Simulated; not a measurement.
Consider the ligand exchange at a Mg–Cl bond: `[CH3][Mg][Cl]` + CH₃OH → `C[O][Mg][CH3]` + HCl.

Isolated molecules relaxed with PBE0-D4/def2-TZVP; ΔE leaves out vibrations. CCSD(T)/CBS adds triple-zeta CCSD(T) − MP2 to the extrapolated MP2 energy (def2 sets, frozen cores). This one scheme is used for every species. DFT in def2-TZVPP. B3LYP here is the variant with VWN-RPA as its local correlation; programs differ in this. HSE06 is defined as in plane-wave codes. For Mg outer-core shells are correlated without core-valence functions, which leaves a few kJ/mol of doubt a bond. One conformer a species, not always the lowest.

`[CH3][Mg][Cl]`:

Cartesian coordinates in Å:
```
C 0.056 0.696 0.493
Mg -0.079 -0.987 -0.699
Cl -0.222 -2.774 -1.962
H 1.026 0.755 0.994
H -0.715 0.699 1.269
H -0.066 1.611 -0.094
```

CH₃OH:

Cartesian coordinates in Å:
```
C -0.337 -0.069 0.092
O 0.903 -0.279 -0.544
H -0.983 -0.903 -0.185
H -0.822 0.860 -0.233
H -0.249 -0.055 1.185
H 1.489 0.445 -0.315
```

`C[O][Mg][CH3]`:

Cartesian coordinates in Å:
```
C -0.292 -0.852 2.370
O -0.132 -0.390 1.085
Mg 0.071 0.204 -0.567
C 0.309 0.900 -2.505
H -1.006 -0.239 2.940
H -0.669 -1.886 2.390
H 0.655 -0.845 2.929
H -0.372 1.730 -2.720
H 0.108 0.116 -3.241
H 1.327 1.260 -2.681
```

HCl:

Cartesian coordinates in Å:
```
Cl 0.460 0.109 -0.430
H -0.460 -0.109 0.430
```

```csv
level,ΔE (kJ/mol),difference from CCSD(T)/CBS
revPBE-D4,84.3,2.1
B3LYP-D4,83.3,1.1
r2SCANh-D4,89.2,7.0
r2SCAN0-D4,91.6,9.4
CAM-B3LYP-D4,82.0,-0.2
ωB97X-V,87.7,5.5
B2PLYP,83.7,1.5
PBE-QIDH,90.5,8.3
PBE,85.4,3.2
BLYP,80.1,-2.1
B3LYP,85.0,2.8
HSE06,91.9,9.7
LC-ωPBE,86.3,4.1
CCSD(T)/def2-SVP,73.6,-8.6
CCSD(T)/def2-TZVPP,82.9,0.7
CCSD/CBS(def2),83.5,1.3
CCSD(T)/CBS,82.2,0
```

Largest T1 diagnostic among the species: 0.010.

In def2-TZVPP, CCSD(T) changes the Hartree–Fock value by −19.1 kJ/mol (the triples alone add −1.4 kJ/mol) and MP2 changes it by −19.9 kJ/mol. At CCSD(T), def2-SVP lies −8.6 kJ/mol from the extrapolated value and def2-TZVPP +0.7 kJ/mol.

CCSD(T)/CBS has its own doubt, a few kJ/mol and more with outer-core shells, so smaller differences from it don't rank the levels.

Wall-clock times of runs on species here (2 to 10 atoms): CCSD(T)/def2-SVP single point (4 runs), 0.1 to 6.5 s each; revPBE-D4/def2-TZVPP single point (4 runs), 0.2 to 2.2 s each; PBE-D4/def2-TZVPP single point (4 runs), 0.25 to 2.8 s each; r2SCANh-D4/def2-TZVPP single point (4 runs), 0.6 to 6 s each; PBE0-D4/def2-TZVP relaxation (4 runs), 0.65 to 24 s each; PBE0-D4/def2-TZVP vibrational analysis (4 runs), 1.5 s to 2.4 min each. They ran on 2 to 4 threads of Arm Neoverse V2 (where recorded). Some hosts were shared, so the times are rough. The program was a development build.
